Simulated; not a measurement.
Reactions of BF2H4NSi (`N[SiH2]B(F)F`).

Computed with an electronic-structure code on PBE0-D4/def2-TZVP structures; ΔE is electronic, products minus reactants. CCSD(T)/CBS is the MP2 limit (def2-TZVPP, def2-QZVPP) plus CCSD(T) − MP2 in def2-TZVPP, frozen cores. This one scheme is used for every species, atoms too. Functionals use def2-TZVPP. No spin–orbit coupling; open shells (•) take unrestricted orbitals. Spin–orbit coupling would lower the free atoms: a little for B, F, Si. Each species was taken in one conformer, which may not be the lowest.

```csv
reaction,MP2/CBS(def2) (kcal/mol),ωB97X-V (kcal/mol),ωB97M-V (kcal/mol)
`N[SiH2]B(F)F` + `N[Si](O)(O)O` → `N[SiH2]O[Si](N)(O)O` + `FBF`,-40.5,-37.3,-38.8
`N[SiH2]B(F)F` + H₂S → `N[SiH2]S` + `FBF`,-25.7,-21.6,-22.7
`N[SiH2]B(F)F` + dimethylamine → `CN(C)B(F)F` + `N[SiH3]`,-37.3,-35.0,-36.4
`N[SiH2]B(F)F` → B• + 2 F• + 4 H• + N• + Si•,826.6,811.6,810.9
`N[SiH2]B(F)F` + `CO[SiH](C)N` → `COB(F)F` + `C[SiH](N)[SiH2]N`,-7.8,-8.1,-8.0
`N[SiH2]B(F)F` + `C=CC(O)F` → `C=C[SiH2]N` + `OC(F)B(F)F`,-6.9,-5.1,-6.5
```

(1) Give the CCSD(T)/CBS values in the same order. (An estimate is asked.)

Largest T1 diagnostic: 0.014, for B•.

Answers

(1) The calculation gave: -38.6, -22.9, -35.8, 807.2, -8.3, -5.9 kcal/mol.

Wall times of runs on species here (3 to 15 atoms): PBE0-D4/def2-TZVPP single point (15 runs), 0.25 to 6.5 s each on 2 to 4 threads, plus one NVIDIA H100 GPU for 3 of the runs; PBE0-D4/def2-TZVP vibrational analysis (11 runs), 2.9 s to 5.3 min each on 2 to 4 threads. They ran on various AMD EPYC and Arm Neoverse processors (where recorded). Some hosts and some GPUs were shared, and the program was a development build.
